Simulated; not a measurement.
The numbers below are computed, except where a source is named.
All-electron atom: the tellurium ion Te49+ in 1s1.75 2s1.25 (fractional occupations, a model configuration). Code: a radial shooting solver on a logarithmic mesh with Libxc functionals. Model: scalar-relativistic Kohn-Sham, exchange-only LDA, spin-polarised, spherical densities, point nucleus; open shells are filled with parallel spins first (spin-orbit coupling, left out, can overturn this in heavy ions).

Normalised radial functions P(r) = r R(r), r in bohr:

| r | 1s down | 2p down |
|---|---|---|
| 0.002272 | 1.7892 | 0.0265 |
| 0.003006 | 2.2316 | 0.0434 |
| 0.004009 | 2.7651 | 0.0719 |
| 0.005305 | 3.3499 | 0.1171 |
| 0.007075 | 3.9890 | 0.1920 |
| 0.009437 | 4.6071 | 0.3114 |
| 0.01249 | 5.0974 | 0.4903 |
| 0.01665 | 5.3634 | 0.7640 |
| 0.02204 | 5.2625 | 1.1391 |
| 0.02939 | 4.6999 | 1.6434 |
| 0.03889 | 3.7330 | 2.2145 |
| 0.05186 | 2.4986 | 2.7784 |
| 0.06917 | 1.3399 | 3.1284 |
| 0.09153 | 0.5513 | 3.0583 |
| 0.1221 | 0.1504 | 2.4731 |
| 0.1615 | 0.0259 | 1.5759 |
| 0.2154 | 0.0021 | 0.7097 |
| 0.285 | 0.0001 | 0.2123 |
| 0.3802 | 0.0000 | 0.0340 |

1s down: eigenvalue -36697 eV, 0 radial nodes, <r> = 0.0277 bohr, 90 % of the charge inside 0.0497 bohr. 2p down (empty): eigenvalue -8608.2 eV, 0 radial nodes, <r> = 0.0965 bohr, 90 % of the charge inside 0.155 bohr.

Time and hardware: the run behind this needed 0.11 s on one thread (processor not recorded).
